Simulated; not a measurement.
Results of a calculation; reference values are marked as such.
The rutherfordium ion Rf3+, 101 electrons, occupied as [Rn] 5f14 7s1.

Code: a radial shooting solver on a logarithmic mesh with Libxc functionals. Model: Dirac Kohn-Sham, PBE, spin-unpolarised, spherical densities, finite nucleus; Fermi nuclear charge, rms radius 5.95 fm (estimated from 0.836 A^(1/3) + 0.57 fm).

Energy parts (eV):
part                       energy
total                 -1053390.48
kinetic                1397393.08
electron-nucleus      -2816518.31
Hartree                 382194.81
exchange-correlation    -16460.06

Orbitals (lengths in bohr, moments of r in powers of bohr):
orbital  occ.  eigenvalue (eV)      <r^2>   <1/r>
1s1/2       2        -157149.4  0.0001814   155.8
2s1/2       2        -30853.24   0.002613   40.68
2p1/2       2        -29943.91   0.001736   40.87
2p3/2       4        -22752.31   0.002888   26.31
3s1/2       2        -8102.252    0.01705   14.53
3p1/2       2        -7670.708    0.01506   14.48
3p3/2       4        -5961.661    0.02105   10.61
3d3/2       4        -5284.687    0.01555   10.51
3d5/2       6        -4967.207    0.01710   9.848
4s1/2       2        -2227.731    0.07726   6.222
4p1/2       2        -2022.893    0.07571   6.125
4p3/2       4        -1550.875     0.1007   4.803
4d3/2       4        -1229.308    0.09710   4.632
4d5/2       6        -1147.631     0.1045   4.396
4f5/2       6        -724.0193    0.09257   4.168
4f7/2       8        -700.8123    0.09593   4.080
5s1/2       2        -548.5910     0.3097   2.844
5p1/2       2        -461.5065     0.3268   2.735
5p3/2       4        -335.0905     0.4350   2.222
5d3/2       4        -207.9393     0.5147   2.006
5d5/2       6        -189.4814     0.5578   1.908
6s1/2       2        -104.9313      1.454   1.194
6p1/2       2         -77.6652      1.757   1.074
6p3/2       4         -56.7180      2.538  0.8588
5f5/2       6         -47.1525      1.017   1.432
5f7/2       8         -44.1492      1.082   1.390
7s1/2       1         -27.9326      8.165  0.4695

The highest occupied level is 7s1/2 at -27.933 eV. The density falls to 0.001 e/bohr^3 at r = 3.81 bohr. Summed over all electrons, <r^2> = 51.30 bohr^2, which gives a Langevin (diamagnetic) susceptibility term of -40.6 x 10^-6 cm^3/mol.

Timing: the calculation behind this took 0.28 s on one thread (processor not recorded).
